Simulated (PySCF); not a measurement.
Ga(Cl)2(OH)(NH3) (Cl2GaH4NO), SMILES N.[Cl][Ga]([Cl])[OH] (of its parts, which are bonded in the computed structure), neutral, multiplicity 1. Atoms are numbered in the order given.

```xyz
9

Ga    -0.1770    -0.1665     0.0000
Cl     0.0497     0.9761     1.8480
Cl     0.0497     0.9761    -1.8480
O     -1.2767    -1.5963     0.0000
H     -2.2192    -1.3906     0.0000
N      1.5396    -1.3239     0.0000
H      1.2387    -2.3025     0.0000
H      2.1061    -1.1478    -0.8328
H      2.1061    -1.1478     0.8328
```

The structure is a stationary point at B3LYP-D3(BJ)/def2-SVP. The structure was generated by enumeration; whether it is a known compound was not checked. One conformer was computed; it need not be the lowest.

Level of theory: PBE0/def2-TZVP in PySCF.

Isolated molecule, no solvent.

```json
{
  "total_energy": "-2977.21354 hartree",
  "point_group": "Cs",
  "highest_occupied_level": "-8.30 eV",
  "lowest_empty_level": "-0.53 eV",
  "orbital_gap": "7.78 eV",
  "dipole_moment": "4.92 D",
  "quadrupole, principal values (traceless, Buckingham form, about the centre of nuclear charge)": "-13.13, -8.07, 21.20 D·Å",
  "mean_static_polarisability": "62.6 bohr³ (9.27 Å³)",
  "polarisability_principal_values": "55.9, 61.7, 70.1 bohr³"
}
```
